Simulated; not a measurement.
Values are calculated unless marked as measured or tabulated.
Polarisability of the francium ion Fr+, [Rn], at imaginary frequency. Code: a radial shooting solver on a logarithmic mesh with Libxc functionals. Model: scalar-relativistic Kohn-Sham, LDA (Slater exchange, Perdew-Wang correlation), spin-polarised, spherical densities, finite nucleus; Fermi nuclear charge, rms radius 5.6951 fm. Response by self-consistent Sternheimer equations with the Hartree and adiabatic LDA kernel, the relativistic mass of each level held fixed and spin-orbit coupling left out.

| w (hartree) | alpha1(iw) (bohr^3) | alpha2(iw) (bohr^5) |
|---|---|---|
| 0.00266 | 20.50 | 126.1 |
| 0.0143 | 20.49 | 126.0 |
| 0.0360 | 20.43 | 125.7 |
| 0.0697 | 20.23 | 124.8 |
| 0.118 | 19.73 | 122.4 |
| 0.186 | 18.71 | 117.5 |
| 0.280 | 16.91 | 108.4 |
| 0.413 | 14.21 | 93.80 |
| 0.605 | 10.85 | 73.84 |
| 0.892 | 7.437 | 51.46 |
| 1.35 | 4.593 | 31.09 |
| 2.12 | 2.568 | 15.96 |
| 3.59 | 1.251 | 6.732 |
| 6.94 | 0.4658 | 2.123 |
| 17.5 | 0.1077 | 0.3783 |

Static values: alpha1 = 20.50 bohr^3 (3.038 angstrom^3; uncoupled 34.85), alpha2 = 126.1 bohr^5, alpha3 = 1599 bohr^7. C6 = 211.9, C8 = 6821, triple-dipole C9 = 3093 atomic units. One-pole (London) frequency 4 C6 / (3 alpha1^2) = 0.672 hartree, against 0.647 for minus the highest occupied eigenvalue.

The calculation behind this took 1.8 s of wall time on one thread (processor not recorded).
